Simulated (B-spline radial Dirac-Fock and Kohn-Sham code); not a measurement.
The computed values come from a radial finite-basis atomic code: Dirac-Fock ΔSCF + Breit + QED. Free atoms and ions in their tabulated ground configurations, energies from the vacuum level.

Question: Order these levels by binding energy, lowest first.
A. Rb 1s
B. At³⁺ 2p3/2
C. Ac⁷⁺ 2p3/2
D. Ra 2p1/2
E. Fm⁷⁺ 2s
F. Cd³⁺ 1s

Answer: B (14247.1 eV), A (15205.4 eV), C (15961.6 eV), D (18491.7 eV), F (26757.0 eV), E (27708.5 eV).
